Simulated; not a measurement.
The numbers below are computed, except where a source is named.
Species: Os+. Configuration: [Xe] 4f14 6s2 5d(up 4, down 1) (spins set by hand, not the high-spin state).

Code: a radial shooting solver on a logarithmic mesh with Libxc functionals. Model: scalar-relativistic Kohn-Sham, PBEsol, spin-polarised, spherical densities, finite nucleus; Fermi nuclear charge, rms radius 5.4126 fm.

Energy parts (eV):
total: -469272.04
kinetic: 519868.92
electron-nucleus: -1162159.07
Hartree: 182075.92
exchange-correlation: -9057.81

Orbitals (lengths in bohr, moments of r in powers of bohr):
orbital  occ.  eigenvalue (eV)      <r>
1s down     1        -73830.29  0.01774
1s up       1        -73830.29  0.01774
2s up       1        -12868.80  0.07493
2s down     1        -12868.63  0.07493
2p up       3        -11211.71  0.06729
2p down     3        -11211.57  0.06729
3s up       1        -3003.086   0.1940
3s down     1        -3003.019   0.1940
3p up       3        -2516.295   0.1946
3p down     3        -2516.220   0.1946
3d up       5        -1971.293   0.1762
3d down     5        -1971.169   0.1762
4s up       1        -642.1791   0.4320
4s down     1        -642.0116   0.4320
4p up       3        -482.4297   0.4596
4p down     3        -482.2697   0.4595
4d up       5        -283.8693   0.4892
4d down     5        -283.6793   0.4890
5s up       1        -103.1705    1.006
5s down     1        -101.7761    1.002
4f up       7         -63.2428   0.5573
4f down     7         -62.9159   0.5551
5p up       3         -62.4859    1.166
5p down     3         -60.7202    1.161
5d up       4         -17.0821    1.686
5d down     1         -15.1077    1.717
6s up       1         -14.7095    2.662
6s down     1         -13.5827    2.747

The highest occupied level is 6s down at -13.583 eV. Summed over all electrons, <r^2> = 55.52 bohr^2, which gives a Langevin (diamagnetic) susceptibility term of -44 x 10^-6 cm^3/mol.

The calculation behind this took 0.48 s (wall time) on one thread (processor not recorded).
